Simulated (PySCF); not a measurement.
Ranking problems on computed properties.

Each SMILES stands for a single optimised conformer of the isolated species, non-relativistic unless stated; the electronic structure was computed with PySCF and density fitting.

The conformers computed, where there is a choice (atom-mapped SMILES and torsion angles):
- `[H]/[N:9]=[C:8]1\[C@@H:5]([C:3]([O:2][CH3:1])=[O:4])[CH2:6][CH2:7]1`: C1–O2–C3–O4 -2°, O2–C3–C5–C6 180°
- `[CH2:1]=[C:2]=[C:3]=[C:4]([CH3:5])[C:6](=[O:7])[C:8]([F:9])([F:10])[F:11]`: C3–C4–C6–O7 180°, C4–C6–C8–F9 180°
- `[CH3:1][c:2]1[cH:3][n:4][n:5]([CH3:6])[c:7]1[CH:8]1[CH2:9][CH2:10]1`: N5–C7–C8–C9 -72°
- `[CH3:1][CH2:2][P@@H:3](=[S:4])[c:5]1[cH:6][cH:7][cH:8][s:9]1`: C1–C2–P3–S4 59°, C2–P3–C5–C6 -130°
- `[CH:1]#[C:2][C:3](/[CH:4]=[N:5]\[CH3:6])=[CH:7]\[N:8]([CH3:9])[CH3:10]`: C2–C3–C4–N5 11°, C3–C7–N8–C9 -5°
- `[O:1]=[CH:2][NH:3][C@@H:4]1[CH:5]=[CH:6][C@@H:7]1[CH2:8][OH:9]`: O1–C2–N3–C4 3°, C2–N3–C4–C5 -129°, C6–C7–C8–O9 -46°, H–O9–C8–C7 58°
- `[CH3:1][CH2:2][c:3]1[cH:4][cH:5][n:6][n:7]1[CH:8]1[CH2:9][CH2:10]1`: C1–C2–C3–C4 -94°, N6–N7–C8–C9 13°
- `[CH2:1][CH+:2][CH:3]([F:4])[F:5]`: C1–C2–C3–F4 -153°

The conformers of `CN[C@H]1CCN([SiH3])C1`, `[SiH3]NN1CCCCC1` and `C[Si@H](N)N1CCCC1` aren't listed.

(1) Rank by HOMO energy, lowest first (PBE0/pcSseg-1 at GFN2-xTB geometries).
A. `C=C=C=C(C)C(=O)C(F)(F)F`
B. `[H]/N=C1/CC[C@@H]1C(=O)OC`
C. `CN[C@H]1CCN([SiH3])C1`
D. `C1(CC1)c1c(cnn1C)C`

(2) Rank by HOMO–LUMO gap, lowest first (PBE0/pcSseg-1 at GFN2-xTB geometries).
A. `O=C(C(C)=C=C=C)C(F)(F)F`
B. `[SiH3]NN1CCCCC1`
C. `[H]/N=C1/CC[C@@H]1C(=O)OC`
D. `C[Si@H](N)N1CCCC1`
E. `CC[P@@H](=S)c1cccs1`
F. `C(/N(C)C)=C(C#C)\C=N/C`

(3) Rank by dipole moment, lowest first (PBE0/pcSseg-1 at GFN2-xTB geometries).
A. `CCc1ccnn1C1CC1`
B. `OC[C@@H]1[C@@H](C=C1)NC=O`
C. `Cc1cnn(C)c1C1CC1`
D. `[P@@H](=S)(CC)c1cccs1`
E. `[H]/N=C1/CC[C@@H]1C(=O)OC`
F. `CN(C)/C=C(/C=N\C)C#C`

(4) Rank by smallest rotational constant, highest first (GFN2-xTB).
A. `CC[P@@H](=S)c1cccs1`
B. `CCC1=CC=NN1C1CC1`
C. `COC(=O)[C@@H]1/C(=N\[H])CC1`
D. `[CH2][CH+]C(F)F` [radical]
E. `C=C=C=C(C)C(=O)C(F)(F)F`

(5) By how much do the two ends of that ranking differ?

Results:

(1) A (-7.67 eV), B (-7.30 eV), D (-6.43 eV), C (-6.09 eV).

(2) A (4.52 eV), F (4.97 eV), E (5.36 eV), C (6.82 eV), B (7.40 eV), D (7.65 eV).

(3) E (2.11 D), A (2.50 D), C (2.73 D), D (4.10 D), B (4.37 D), F (5.68 D).

(4) D (2.949 GHz), C (0.978 GHz), B (0.828 GHz), E (0.644 GHz), A (0.516 GHz).

(5) By 2.433 GHz, between `[CH2][CH+]C(F)F` [charge +1 and doublet state] and `CC[P@@H](=S)c1cccs1`.

Timing: 11 timed runs behind this (inputs of 9 to 22 atoms) needed 34 s to 2.2 min of wall time each (median 72 s), on one thread of various Arm Neoverse and Intel Xeon processors (where recorded). Some hosts were shared, so the times are rough.
